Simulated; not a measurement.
Species: Am III. Configuration: [Rn] 5f7.

All-electron calculation, non-relativistic Kohn-Sham, r2SCAN, spin-polarised, spherical densities, point nucleus; open shells are filled with parallel spins first (spin-orbit coupling, left out, can overturn this in heavy ions); meta-GGA in the generalised Kohn-Sham scheme; relativity is left out, which matters for an element this heavy. Program: a radial shooting solver on a logarithmic mesh with Libxc functionals.

Energy parts (eV):
| part | energy |
|---|---|
| total | -753765.40 |
| kinetic | 753619.33 |
| electron-nucleus | -1787305.99 |
| Hartree | 292428.76 |
| exchange-correlation | -12507.50 |

Orbitals (lengths in bohr, moments of r in powers of bohr):
orbital  occ.  eigenvalue (eV)      <r^2>       <r^4>
1s up       1        -107495.3  0.0003384   2.883e-07
1s down     1        -107495.3  0.0003384   2.883e-07
2s up       1        -18804.97   0.005183  0.00004488
2s down     1        -18804.95   0.005183  0.00004487
2p up       3        -18207.30   0.003803  0.00002778
2p down     3        -18207.28   0.003803  0.00002778
3s up       1        -4805.881    0.03105    0.001428
3s down     1        -4804.267    0.03105    0.001428
3p up       3        -4512.182    0.02830    0.001236
3p down     3        -4510.732    0.02829    0.001235
3d up       5        -3964.148    0.02136   0.0007845
3d down     5        -3963.144    0.02136   0.0007841
4s up       1        -1245.182     0.1376     0.02681
4s down     1        -1244.970     0.1376     0.02679
4p up       3        -1107.331     0.1378     0.02743
4p down     3        -1107.041     0.1378     0.02741
4d up       5        -850.4538     0.1359     0.02814
4d down     5        -849.9482     0.1358     0.02809
4f up       7        -494.7652     0.1257     0.02758
4f down     7        -493.6925     0.1256     0.02746
5s up       1        -282.5520     0.5786      0.4673
5s down     1        -277.5602     0.5735      0.4593
5p up       3        -228.0961     0.6287      0.5619
5p down     3        -222.7767     0.6228      0.5523
5d up       5        -132.4496     0.7763      0.9048
5d down     5        -126.5436     0.7705      0.8979
5f up       7         -23.5387      1.669       5.584
5f down     0         -17.8134      1.874       7.737
6s up       1         -50.4471      2.909       12.15
6s down     1         -46.9910      3.102       13.94
6p up       3         -35.2062      3.663       19.82
6p down     3         -32.6033      3.934       23.02

The highest occupied level is 5f up at -23.539 eV. The density falls to 0.001 e/bohr^3 at r = 3.68 bohr.

Time and hardware: the calculation behind this took 0.25 s (wall time) on one thread (processor not recorded).
